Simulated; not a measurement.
Ligand exchange: CuH + C2H4FI → CuI + C2H5F

Species: CuH, singlet; C2H4FI (1-fluoro-2-iodoethane) `FCCI`, singlet; CuI, singlet; C2H5F `CCF`, singlet. The partners trade H for I: Cu–H and C–I bonds give way to Cu–I and C–H.

Shapes, held fixed at every level: PBE0-D4/def2-TZVP. Flexible molecules stand in one conformer, not always the lowest. Programs: an electronic-structure code. The zero-point and thermal change to 298 K, harmonic and unscaled (PBE0-D4/def2-TZVP), is +13.5 kJ/mol.

```json
{"level": "HF/def2-SVP", "kind": "Hartree–Fock", "ΔH(298 K) (kJ/mol)": "-291.6"}
{"level": "HF/def2-TZVPP", "kind": "Hartree–Fock", "ΔH(298 K) (kJ/mol)": "-271.4"}
{"level": "SPW92/def2-TZVPP", "kind": "LDA", "ΔH(298 K) (kJ/mol)": "-177.9"}
{"level": "r2SCAN-D4/def2-TZVPP", "kind": "meta-GGA", "ΔH(298 K) (kJ/mol)": "-198.8"}
{"level": "PBE0-D4/def2-TZVPP", "kind": "global hybrid", "ΔH(298 K) (kJ/mol)": "-207.8"}
{"level": "r2SCAN0-D4/def2-TZVPP", "kind": "global hybrid", "ΔH(298 K) (kJ/mol)": "-218.6"}
{"level": "wB97X-V/def2-TZVPP", "kind": "range-separated hybrid", "ΔH(298 K) (kJ/mol)": "-212.0"}
```

wB97X-V/def2-TZVPP gives ΔH(298 K) = -212.0 kJ/mol; the levels span -291.6 to -177.9. The median of the levels is -212.0. No measured value is set beside it here. For atoms past krypton def2 sets carry core potentials with scalar relativity. Relativity is left out for Cu.

Timing: 32 timed runs behind this (inputs of 2 to 8 atoms) took 0.36 s to 2.1 min of wall time each (median 2.3 s), on 2 threads of AMD EPYC 7R13 (where recorded). Among them: PBE0-D4/def2-TZVPP single point (4 runs), 0.55 to 3.7 s each; PBE0-D4/def2-TZVP vibrational analysis (4 runs), 6 s to 2.1 min each. Each time covers all that its run computed. Some hosts were shared, and the program was a development build.
